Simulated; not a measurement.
Ho VIII, configuration [Xe] 4f6 (not the ground configuration). Method: scalar-relativistic Kohn-Sham, BLYP, spin-polarised, spherical densities, finite nucleus; open shells are filled with parallel spins first (spin-orbit coupling, left out, can overturn this in heavy ions); Fermi nuclear charge, rms radius 5.2022 fm; computed with a radial shooting solver on a logarithmic mesh with Libxc functionals.

Normalised radial functions P(r) = r R(r), r in bohr:

r           4d up  4d down   4f up
0.003362   0.0003   0.0003  0.0000
0.005056   0.0010   0.0009  0.0000
0.007604   0.0029   0.0029  0.0000
0.01143    0.0086   0.0085  0.0001
0.0172     0.0246   0.0245  0.0004
0.02586    0.0672   0.0670  0.0015
0.03889    0.1683   0.1677  0.0063
0.05895    0.3748   0.3734  0.0243
0.08864    0.6693   0.6668  0.0814
0.1333     0.8534   0.8495  0.2325
0.2005     0.5023   0.4980  0.5399
0.3015    -0.5244  -0.5258  0.9639
0.4533    -1.4060  -1.4031  1.2499
0.6817    -1.2248  -1.2243  1.1180
1.033     -0.4740  -0.4796  0.6552
1.554     -0.0752  -0.0784  0.2316
2.337     -0.0035  -0.0038  0.0390
3.514     0.0000  0.0000  0.0021

4d up: eigenvalue -293.65 eV, 1 radial node at r = 0.250 bohr, <r> = 0.579 bohr, 90 % of the charge inside 0.864 bohr. 4d down: eigenvalue -287.26 eV, 1 radial node at r = 0.250 bohr, <r> = 0.581 bohr, 90 % of the charge inside 0.868 bohr. 4f up: eigenvalue -132.20 eV, 0 radial nodes, <r> = 0.656 bohr, 90 % of the charge inside 1.05 bohr.

The run behind this needed 0.21 s of wall time on one thread (processor not recorded).
